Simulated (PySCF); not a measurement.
# Telling isomers of C9H10O apart by NMR

One conformer, non-relativistic Hamiltonian, one averaged value for each set of equivalent atoms, in vacuum. Shielding tensors at PBE0/pcSseg-1 (GIAO); PBE0-D3(BJ)/def2-SVP geometry; PySCF 2.14.

Shifts are taken against calculated references (same method and geometry level): TMS for ¹H (31.27 ppm) and ¹³C (184.41 ppm). Where no couplings were computed, multiplicities follow the n + 1 count of equivalent neighbours, and m marks all less simple cases (inequivalent or close neighbours, rings, F or P nearby). Shifts are as computed. Against solution values, carbons near 30 ppm lie about +2 ppm off and those near 130 ppm about +5 ppm. Of 1211 compounds with measured shifts, 218 miss one by over three times the rms of a fit or turn the order of signals round; such compounds aren't used in these exercises.

(1) Tabulate the signals of `COc1cccc2c1CC2`, `CC#CC1=CC(OC)=CC1` and their relative energies.

(2) What is the quickest way to tell COc1cccc2c1CC2 from CC#CC1=CC(OC)=CC1?

Answers

(1) 
```tsv
SMILES	carbon types	δC	δH	E rel. (kcal/mol)
COc1cccc2c1CC2	3×C 3×CH 2×CH2 1×CH3	158.3, 152.1, 134.7, 134.5, 119.7, 110.4, 53.6, 30.8, 28.9	7.28 (m, 1H), 6.80 (d, 1H), 6.48 (d, 1H), 3.67 (s, 3H), 3.13 (m, 2H), 3.09 (m, 2H)	0.0
CC#CC1=CC(OC)=CC1	4×C 2×CH 1×CH2 2×CH3	169.9, 143.0, 136.9, 99.6, 98.9, 82.1, 55.8, 45.4, 6.0	6.59 (s, 1H), 4.86 (t, 1H), 3.58 (s, 3H), 2.97 (m, 2H), 2.11 (s, 3H)	34.4
```

Energies are electronic energies at PBE0/pcSseg-1 on these geometries, without zero-point or thermal terms, each for the one conformer computed, which needn't be the lowest.

(2) Both give the same number of carbon signals, but DEPT or the intensities differ. The first has an aromatic CH at 119.7 ppm, the second an alkyne carbon (C) at 82.1 ppm. Their most deshielded carbons lie at 158.3 and 169.9 ppm. In the proton spectra the most deshielded non-exchanging signals are 7.28 (m, 1H) and 6.59 (s, 1H).

Timing: of two timed runs behind this (PBE0/pcSseg-1 NMR shielding; inputs of 20 atoms), the shorter took 43 s of wall time and the longer 64 s, on one thread of Intel Xeon Platinum 8559C (where recorded). Some hosts were shared with other jobs.
